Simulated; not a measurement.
Name a neutral molecule of B, C, N, O, S and H with LUMO energy (B3LYP/def2-TZVPP) between 0.10 and 0.40 eV and HOMO energy (ωB97M-V/def2-TZVPP) between -9.35 and -9.05 eV (PBE0-D4/def2-TZVP geometry).

`COB(N)S` (0.33 eV, -9.30 eV). Other molecules can fit too; these were computed, each in one conformer that needn't be the lowest.

B3LYP here is the variant with VWN-RPA as its local correlation; programs differ in this.

Wall-clock time of a run on this molecule: PBE0-D4/def2-TZVP vibrational analysis, 2.3 min. It ran on 4 threads of Arm Neoverse V1. Shared host; development build.
